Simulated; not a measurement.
Reactions of CH7B2FSi (`B[SiH](B)CF`).

Computed with an electronic-structure code on PBE0-D4/def2-TZVP structures; ΔE is electronic, products minus reactants. CCSD(T)/CBS adds triple-zeta CCSD(T) − MP2 to the extrapolated MP2 energy (def2 sets, frozen cores). One conformer a species, not always the lowest. Close contacts that the SMILES don't draw, and that count in the energies: H···Al 2.02 Å in `B[NH][Al]([F])[SH]`.

Question: Order these by ΔE at CCSD(T)/CBS, lowest first. (An estimate is asked.)
A. `B[SiH](B)CF` + `[CH3][Al]([F])[F]` → `B[SiH](B)F` + `[CH3][Al]([F])[CH2]F`
B. `B[SiH](B)CF` + `N=C([SiH3])S` → `BSC(=N)[SiH3]` + `B[SiH2]CF`
C. `B[SiH](B)CF` + `[NH2][Al]([F])[SH]` → `B[NH][Al]([F])[SH]` + `B[SiH2]CF`
D. `B[SiH](B)CF` + `[SiH3]CS` → `FC[SiH2]CS` + `B[SiH2]B`
E. `B[SiH](B)CF` + `C=C1CC1` → `BC=C1CC1` + `B[SiH2]CF`

Answer: C (-139.1 kJ/mol), B (-114.2 kJ/mol), E (-48.0 kJ/mol), D (-6.9 kJ/mol), A (+66.9 kJ/mol).

Largest T1 diagnostic: 0.015, for `BSC(=N)[SiH3]`.

Wall times of runs on species here: PBE0-D4/def2-TZVP vibrational analysis (9 runs), 55 s to 7 min each. They ran on 2 to 4 threads of various AMD EPYC, Arm Neoverse and Intel Xeon processors (where recorded). Some shared hosts; development build.
